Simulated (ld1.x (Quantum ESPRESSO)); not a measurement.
# Pseudopotential generation for Po: RRKJ, PBE, scalar-relativistic.

The input file (ld1.x (Quantum ESPRESSO) 7.5):

```
&input
   title='Po', zed=84., rel=1, dft='PBE', iswitch=3,
   config='[Xe] 4f14 5d10 6s2 6p4',
   nld=3, rlderiv=1.90, eminld=-4.0, emaxld=5.0, deld=0.02
 /
 &inputp
   pseudotype=2, tm=.false., rho0=0.001, lloc=-2, rcloc=0.95,
   nlcc=.true.,
   file_pseudopw='Po.UPF', file_wfcaegen='ae.wfc', file_wfcncgen='nc.wfc', file_beta='beta', file_chi='chi'
 /
3
6S  1  0   2.00   0.00  1.40  1.40  0.0
6P  2  1   4.00   0.00  1.75  1.75  0.0
5D  3  2  10.00   0.00  1.05  1.05  0.0
 &test
   configts(1)='5d10 6s2 6p4'
 /
```

Command:

```bash
ld1.x < Po.in > Po.out
```

Resulting log (shortened: banner, matrices, multipoles, cross overlaps and the repeated all-electron block are left out):

```
[... start of the log left out ...]
     s(5S/5S) =  1.000000  <r> =   0.8092  <r2> =    0.7329  r(max) =   0.7552
     s(5P/5P) =  1.000000  <r> =   0.9208  <r2> =    0.9546  r(max) =   0.8346
     s(4D/4D) =  1.000000  <r> =   0.4143  <r2> =    0.1979  r(max) =   0.3750
     s(4F/4F) =  1.000000  <r> =   0.4290  <r2> =    0.2190  r(max) =   0.3351
     s(5D/5D) =  1.000000  <r> =   1.1747  <r2> =    1.5909  r(max) =   0.9942
     s(6S/6S) =  1.000000  <r> =   2.0552  <r2> =    4.7726  r(max) =   1.7890
     s(6P/6P) =  1.000000  <r> =   2.8232  <r2> =    9.2081  r(max) =   2.2972

     ------------------------ End of All-electron run ------------------------

     --------------------- Generating NC pseudopotential ---------------------

      Generating local potential from pseudized AE potential:
      Matching radius rcloc =   0.9500
      Enforcing V''(0)=0 (lloc=-2)

      Local pseudo, rcloc= 0.946 Estimated cut-off energy=    34.89 Ry

      Computing core charge for nlcc:

       r > 0.81 : true rho core
       r < 0.81 : rho core = a sin(br)/r    a=  35.54  b=   3.01

      Integrated core pseudo-charge :  15.44
     Message from routine compute phi:
     negative determinant

      ld=   1.204024 f2ae  2.940584 faenor  0.146748
           0        1284        1283   98.907315164541899

 %%%%%%%%%%%%%%%%%%%%%%%%%%%%%%%%%%%%%%%%%%%%%%%%%%%%%%%%%%%%%%%%%%%%%%%%%%%%%%
     Error in routine compute_chi (1):
     n is too large
 %%%%%%%%%%%%%%%%%%%%%%%%%%%%%%%%%%%%%%%%%%%%%%%%%%%%%%%%%%%%%%%%%%%%%%%%%%%%%%

     stopping ...
```

The run stopped because the Bessel-function wave could not be built (negative determinant in compute_phi), and the routine for χ then failed on it.

The run took about 0.13 s on one core of a shared server CPU.
